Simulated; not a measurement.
Reactions of C2H7AlBF, SMILES `FBC[CH2][AlH2]`.

Computed with an electronic-structure code on PBE0-D4/def2-TZVP structures; ΔE is electronic, products minus reactants. CBS: MP2 limit from def2 TZ/QZ plus the TZ coupled-cluster correction, frozen cores. This one scheme is used for every species. One conformer a species, not always the lowest. Close contacts that the SMILES don't draw, and that count in the energies: F···Al 2.04 Å in `[OH][AlH][S]BF`; Al···S 2.49 Å in `CSC[CH2][AlH2]`.

Task: Order these by ΔE at CCSD(T)/CBS, lowest first. (Estimate.)
A. `FBC[CH2][AlH2]` + H₂O → `OBF` + `C[CH2][AlH2]`
B. `FBC[CH2][AlH2]` + acetylene → `C#CBF` + `C[CH2][AlH2]`
C. `FBC[CH2][AlH2]` + H–F → `FBF` + `C[CH2][AlH2]`
D. `FBC[CH2][AlH2]` + CH₃SH → `CSC[CH2][AlH2]` + `BF`
E. `FBC[CH2][AlH2]` + `[OH][AlH][SH]` → `[OH][AlH][S]BF` + `C[CH2][AlH2]`
F. `FBC[CH2][AlH2]` + H₂O → `OCBF` + `[CH3][AlH2]`
G. `FBC[CH2][AlH2]` + HCl → `[AlH2][CH2]Cl` + `CBF`

Result: C (-151.5 kJ/mol), A (-141.7 kJ/mol), E (-86.6 kJ/mol), B (-41.2 kJ/mol), D (-1.5 kJ/mol), G (+9.5 kJ/mol), F (+44.7 kJ/mol).

Largest T1 diagnostic: 0.015, for `C#CBF`.

Wall times of runs on species here (2 to 14 atoms): PBE0-D4/def2-TZVP relaxation (18 runs), 0.65 to 62 s each; PBE0-D4/def2-TZVP vibrational analysis (15 runs), 0.8 s to 2.9 min each. They ran on 2 to 4 threads of various AMD EPYC, Arm Neoverse and Intel Xeon processors (where recorded). Some hosts were shared, and the program was a development build.
